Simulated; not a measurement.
The numbers below are computed, except where a source is named.
The tungsten ion W+, configuration [Xe] 4f14 5d4 7s1 (not the ground configuration).

Level of theory: scalar-relativistic Kohn-Sham, LDA (Slater exchange, Perdew-Wang correlation), spin-polarised, spherical densities, point nucleus; open shells are filled with parallel spins first (spin-orbit coupling, left out, can overturn this in heavy ions) (a radial shooting solver on a logarithmic mesh with Libxc functionals).

Energy parts (eV):
part                       energy
total                  -438987.90
kinetic                 483672.35
electron-nucleus      -1084907.99
Hartree                 170766.80
exchange-correlation     -8519.06

Orbitals (lengths in bohr, moments of r in powers of bohr):
| orbital | occ. | eigenvalue (eV) | <r> |
|---|---|---|---|
| 1s up | 1 | -69451.08 | 0.01835 |
| 1s down | 1 | -69451.08 | 0.01835 |
| 2s up | 1 | -11997.68 | 0.07761 |
| 2s down | 1 | -11997.50 | 0.07761 |
| 2p up | 3 | -10497.57 | 0.06946 |
| 2p down | 3 | -10497.42 | 0.06946 |
| 3s up | 1 | -2771.332 | 0.2012 |
| 3s down | 1 | -2771.260 | 0.2012 |
| 3p up | 3 | -2327.191 | 0.2014 |
| 3p down | 3 | -2327.114 | 0.2014 |
| 3d up | 5 | -1815.576 | 0.1824 |
| 3d down | 5 | -1815.456 | 0.1824 |
| 4s up | 1 | -580.0754 | 0.4498 |
| 4s down | 1 | -579.9110 | 0.4498 |
| 4p up | 3 | -434.3316 | 0.4783 |
| 4p down | 3 | -434.1652 | 0.4783 |
| 4d up | 5 | -249.6404 | 0.5117 |
| 4d down | 5 | -249.4343 | 0.5115 |
| 5s up | 1 | -91.3371 | 1.069 |
| 5s down | 1 | -89.7641 | 1.063 |
| 5p up | 3 | -55.6357 | 1.252 |
| 5p down | 3 | -53.5977 | 1.242 |
| 4f up | 7 | -44.9462 | 0.6098 |
| 4f down | 7 | -44.5310 | 0.6054 |
| 5d up | 4 | -16.5223 | 1.882 |
| 6s up | 0 | -15.9531 | 2.789 |
| 5d down | 0 | -13.9644 | 1.908 |
| 6s down | 0 | -13.8505 | 2.891 |
| 6p up | 0 | -9.6502 | 3.630 |
| 6p down | 0 | -8.1638 | 3.835 |
| 7s up | 1 | -5.3123 | 6.453 |
| 7s down | 0 | -4.4955 | 6.859 |

The highest occupied level is 7s up at -5.312 eV. The configuration is held as typed, so some empty levels lie below it. The density falls to 0.001 e/bohr^3 at r = 3.80 bohr. Spin moment in Bohr magnetons: 5.

Run time: the calculation behind this needed 0.26 s on one thread (processor not recorded).
